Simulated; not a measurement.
Reactions of CH5BO, SMILES `CBO`.

Computed with an electronic-structure code on PBE0-D4/def2-TZVP structures; ΔE is electronic, products minus reactants. CBS: MP2 limit from def2 TZ/QZ plus the TZ coupled-cluster correction, frozen cores. This one scheme is used for every species. For Se outer-core shells are correlated without core-valence functions, which leaves a few kJ/mol of doubt a bond. Scalar relativity is left out up to krypton. Each species was taken in one conformer, which may not be the lowest.

Task: Order these by ΔE at CCSD(T)/CBS, lowest first. (An estimate is asked.)
A. `CBO` + `C#CNCN` → `C#CN(C)CN` + `BO`
B. `CBO` + `OBF` → `OBOBF` + CH₄
C. `CBO` + `[SiH3]S` → `OBS[SiH3]` + CH₄
D. `CBO` + `Oc1ccccc1` → `COc1ccccc1` + `BO`
E. `CBO` + `C=NCS` → `OB/C=N/CS` + CH₄
F. `CBO` + `NC=[Se]` → `CBNC=[Se]` + H₂O
G. `CBO` + `FCS` → `CBSCF` + H₂O

Result: B (-107.8 kJ/mol), C (-66.5 kJ/mol), E (-10.7 kJ/mol), F (+21.3 kJ/mol), G (+44.2 kJ/mol), A (+68.3 kJ/mol), D (+96.9 kJ/mol).

Largest T1 diagnostic: 0.017, for `CBNC=[Se]`.

Wall-clock times of runs on species here: PBE0-D4/def2-TZVP vibrational analysis (14 runs), 0.8 s to 7.5 min each. They ran on 2 to 4 threads of various AMD EPYC and Arm Neoverse processors (where recorded), plus one NVIDIA H100 GPU for 2 of the runs. Some shared hosts and GPUs; development build.
